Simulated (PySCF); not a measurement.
CH₄BClOSe. Atoms are numbered in the order given.

```xyz
9

B     -0.2200     0.6078     0.0000
Cl     0.7397     2.0978     0.0000
O     -1.5551     0.7262     0.0000
C     -2.4506    -0.3714     0.0000
H     -2.3087    -0.9972     0.8972
H     -3.4746     0.0258     0.0000
H     -2.3087    -0.9972    -0.8972
Se     0.6398    -1.1672     0.0000
H      2.0090    -0.6284     0.0000
```
Charge 0, spin multiplicity 1.

Coordinates come from a B3LYP-D3(BJ)/def2-SVP optimisation. This is a generated structure with no PubChem entry under its InChIKey; it may be hypothetical. One conformer was computed; it need not be the lowest.

The numbers are results of M06-2X/def2-TZVP (PySCF), not measurements.

ESP charges are fitted to the potential on shells at 1.4 to 2.0 van der Waals radii. Atomic charges (e):

```
atom    IAO  ESP fit  meta-Löwdin
----  -----  -------  -----------
B1     0.20     0.13         0.19
Cl2   -0.11    -0.12        -0.11
O3    -0.39    -0.13        -0.36
C4    -0.19    -0.32        -0.11
H5     0.14     0.17         0.11
H6     0.17     0.15         0.13
H7     0.14     0.17         0.11
Se8   -0.04    -0.22        -0.06
H9     0.07     0.16         0.08
```

Computed Mayer and Wiberg (Löwdin basis) orders of the bonds:
```json
[
 {"bond": "B1–Cl2", "Mayer": "1.24", "Wiberg": "2.09"},
 {"bond": "B1–O3", "Mayer": "1.34", "Wiberg": "1.95"},
 {"bond": "O3–C4", "Mayer": "0.88", "Wiberg": "1.37"},
 {"bond": "C4–H5", "Mayer": "0.97", "Wiberg": "0.93"},
 {"bond": "C4–H6", "Mayer": "0.97", "Wiberg": "0.93"},
 {"bond": "C4–H7", "Mayer": "0.97", "Wiberg": "0.93"},
 {"bond": "B1–Se8", "Mayer": "1.21", "Wiberg": "1.81"},
 {"bond": "Se8–H9", "Mayer": "0.96", "Wiberg": "0.97"}
]
```
